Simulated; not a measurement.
Values are calculated unless marked as measured or tabulated.
Neutral bohrium, 107 electrons, occupied as [Rn] 5f14 6d4 7s2 7f1 (not the ground configuration). Code: a radial shooting solver on a logarithmic mesh with Libxc functionals. Model: non-relativistic Kohn-Sham, PBE, spin-polarised, spherical densities, point nucleus; open shells are filled with parallel spins first (spin-orbit coupling, left out, can overturn this in heavy ions); relativity is left out, which matters for an element this heavy.

Unscreened Slater integrals over Kohn-Sham orbitals (eV). They are taken over the spin-up orbitals.

F0(7f,7f): 0.90833
F2(7f,7f): 0.46106
F4(7f,7f): 0.32761
F6(7f,7f): 0.25596
F0(7f,7s): 1.3608
G3(7f,7s): 0.049148
F0(7f,6d): 1.3678
F2(7f,6d): 0.066428
F4(7f,6d): 0.018248
G1(7f,6d): 0.019673
G3(7f,6d): 0.011511
G5(7f,6d): 0.0079620
F0(7f,6p): 1.3690
F2(7f,6p): 0.038738
G2(7f,6p): 0.0040717
G4(7f,6p): 0.0027582
F0(7s,7s): 7.4882
F0(7s,6d): 8.8520
G2(7s,6d): 1.8047
F0(7s,6p): 9.2415
G1(7s,6p): 0.62735
F0(6d,6d): 12.825
F2(6d,6d): 6.8436
F4(6d,6d): 4.5781
F0(6d,6p): 14.470
F2(6d,6p): 7.3711
G1(6d,6p): 8.7980
G3(6d,6p): 5.5141
F0(6p,6p): 17.140
F2(6p,6p): 9.4376

Derived for the open shells (J is the average intra-shell exchange parameter used in DFT+U). 6d: Racah B = F2/49 - 5 F4/441 = 0.08776 eV, C = 35 F4/441 = 0.3633 eV, C/B = 4.14, F4/F2 = 0.669, J = (F2 + F4)/14 = 0.8158 eV. 7f: F4/F2 = 0.711, F6/F2 = 0.555, J = (286 F2 + 195 F4 + 250 F6)/6435 = 0.04036 eV.

The calculation behind this took 0.66 s of wall time on one thread (processor not recorded).
